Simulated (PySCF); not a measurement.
C₂H₆AlNO₂, singlet, at a GFN2-xTB geometry (such geometries of metal compounds can be far from the true shape), atoms displaced at random by about 0.03 Å a coordinate.

Here is a job for PySCF.
```python
from pyscf import gto, scf

mol = gto.Mole()
mol.atom = '''
    Al   -0.13639756    0.30365609   -1.15176505
    H    -1.24850471   -0.69025019   -1.31261171
    O     1.27585227   -0.11613117   -1.78073466
    H     2.10477506   -0.37927115   -2.18566831
    O    -0.73079281    1.85966185   -0.96295192
    H    -1.02004574    2.72210410   -0.92057014
    C    -0.41185406   -1.62007185    2.82473996
    C    -0.02165099   -0.75113037    1.67125589
    N     0.22032041   -0.10912066    0.82761548
    H    -0.85454523   -1.01933106    3.63032168
    H     0.50956184   -2.16080075    3.14084909
    H    -1.10621570   -2.39261425    2.44643255
'''
mol.basis = 'sto-3g'
mol.verbose = 3
mol.build()

mf = scf.RHF(mol)
mf.kernel()
g = mf.nuc_grad_method()
grad = g.kernel()
```

**Question.** Predict the nuclear repulsion energy from HF/STO-3G, gradient run with PySCF.

**Answer.** 271.2179 Eh

**Question.** Predict the Mulliken (on the basis functions themselves) charges in atom order from HF/STO-3G, gradient.

**Answer.** Al1 1.23, H2 -0.35, O3 -0.65, H4 0.16, O5 -0.67, H6 0.17, C7 -0.16, C8 0.19, N9 -0.26, H10 0.12, H11 0.11, H12 0.12

**Question.** What dipole moment does HF/STO-3G, gradient give?

**Answer.** 6.03 D

**Question.** Give the HOMO-LUMO gap at the level HF/STO-3G, gradient.

**Answer.** 14.42 eV

**Question.** What is the computed HOMO energy (HF/STO-3G, gradient)?

**Answer.** -6.29 eV
